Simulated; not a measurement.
Values are calculated unless marked as measured or tabulated.
Correlation energies from several functionals, in hartree. Species: Md68+ [Ar] 3d10 4s2 4p3; Po+ [Hg] 6p3; Am [Rn] 5f7 7s2; Be+ [He] 2s1; Yb [Xe] 4f14 6s2. Level of theory: non-relativistic Kohn-Sham, LDA (Slater exchange, Perdew-Wang correlation), spin-polarised, spherical densities, point nucleus (a radial shooting solver on a logarithmic mesh with Libxc functionals). Every spin shell is full or empty, so the densities are truly spherical. Functionals are evaluated on that one density, not self-consistently.

functional,Md68+,Po+,Am,Be+,Yb
PW92,-4.3959,-8.6983,-10.017,-0.17228,-7.1099
Wigner,-1.7737,-4.4293,-5.0438,-0.10851,-3.7655
PBE,-1.9177,-5.1294,-5.9711,-0.053690,-4.1262
PBEsol,-2.2243,-5.7397,-6.6656,-0.068555,-4.6350
LYP,-1.8874,-4.5057,-5.1587,-0.061535,-3.7367
P86,-2.6179,-5.7637,-6.7017,-0.054592,-4.6523
AM05,-4.0924,-8.2057,-9.4712,-0.15060,-6.6765
revTPSS,-1.9335,-5.1677,-6.0174,-0.054803,-4.1668
r2SCAN,-1.9709,-5.1792,-6.0554,-0.050397,-4.2172
B95,-2.9282,-6.3716,-7.4564,-0.061788,-5.1155

Timing: 5 timed runs behind this needed 0.12 to 0.5 s of wall time each (median 0.43 s), on one thread (processor not recorded).
